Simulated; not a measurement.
Reactions of C₂H₇ISi, SMILES `C[SiH](C)I`.

Calculated with an electronic-structure code (gas phase, PBE0-D4/def2-TZVP geometries, no zero-point term in ΔE). CCSD(T)/CBS adds triple-zeta CCSD(T) − MP2 to the extrapolated MP2 energy (def2 sets, frozen cores). This one scheme is used for every species, atoms too. Functionals use def2-TZVPP. No spin–orbit coupling; open shells (•) take unrestricted orbitals. Spin–orbit coupling would lower the free atoms: strongly for I. def2 core potentials past Kr. For I outer-core shells are correlated without core-valence functions, so the limit isn't a true one: a few kJ/mol of doubt a bond, and 10 to 20 or more in all where bonds break to atoms. Each species was taken in one conformer, which may not be the lowest.

| reaction | CCSD(T)/CBS(def2) (kJ/mol) |
| --- | --- |
| `C[SiH](C)I` + `O[SiH3]` → `C[SiH](C)O[SiH3]` + HI | ? |
| `C[SiH](C)I` + `C#N` → `C[SiH](C)C#N` + HI | 49 |
| `C[SiH](C)I` + `BN` → `BN[SiH](C)C` + HI | 52 |
| `C[SiH](C)I` → I• + `C[SiH]C`• | ? |
| `C[SiH](C)I` → `CI` + `C[SiH]` | ? |
| `C[SiH](C)I` + HCl → `C[SiH](Cl)I` + CH₄ | -99 |
| `C[SiH](C)I` + SiH₄ → `C[SiH]([SiH3])I` + CH₄ | -2 |
| `C[SiH](C)I` + `CF` → `C[SiH](I)CF` + CH₄ | 14 |
| `C[SiH](C)I` → `[CH3]`• + `C[SiH]I`• | 396 |
| `C[SiH](C)I` → `C[Si]C` + HI | 333 |

(1) Fill in the missing values. (Best estimate.)

Largest T1 diagnostic: 0.014, for `C#N`.

## Answers

(1) Computed: `C[SiH](C)I` + `O[SiH3]` → `C[SiH](C)O[SiH3]` + HI: -18.0 kJ/mol; `C[SiH](C)I` → I• + `C[SiH]C`•: +379.0 kJ/mol; `C[SiH](C)I` → `CI` + `C[SiH]`: +379.6 kJ/mol.

Wall times of runs on species here (2 to 15 atoms): PBE0-D4/def2-TZVPP single point (21 runs), 0.2 to 7 s each on 2 to 4 threads, plus one NVIDIA H100 GPU for one of the runs; PBE0-D4/def2-TZVP vibrational analysis (18 runs), 1.5 s to 3.4 min each on 2 to 4 threads. They ran on various AMD EPYC and Arm Neoverse processors (where recorded). Some hosts and some GPUs were shared with other jobs. The program was a development build.
